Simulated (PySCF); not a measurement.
**Electron correlation in Cf⁸⁷⁺ (californium, charge +87)**

[Ne] 3s1, 2S determinant. Computed with PySCF 2.14 in an uncontracted even-tempered set (16 s from 34 bohr⁻², ratio 2.5; 13 p from 44 bohr⁻², ratio 2.5; 4 d from 160 bohr⁻², ratio 2.7; 4 f from 240 bohr⁻², ratio 2.7), with the spin-free X2C one-electron Hamiltonian (Gaussian nucleus). Frozen: 1s2; 9 electrons correlated; the 18 highest virtual orbitals of each spin left out.

```tsv
level	correlation energy (mhartree)
CCSD	-398.30
(T)	-0.04
CCSD(T)	-398.34
```

Diagnostics: T1 = 2.1e-05, D1 = 0.0001, largest double amplitude 0.001.

**Question.** Is a single reference adequate?

**Answer.** Yes, within this model without spin-orbit coupling: T1 lies below 0.03 and no double amplitude reaches 0.07.

At this charge the one-electron X2C treatment keeps the bare 1/r₁₂, with no two-electron picture change or Breit term. The effect here is smaller than on the frozen 1s shell; and a scalar Hamiltonian misses the large spin-orbit splitting of the p shells, which matters for ns² → np² pairs.
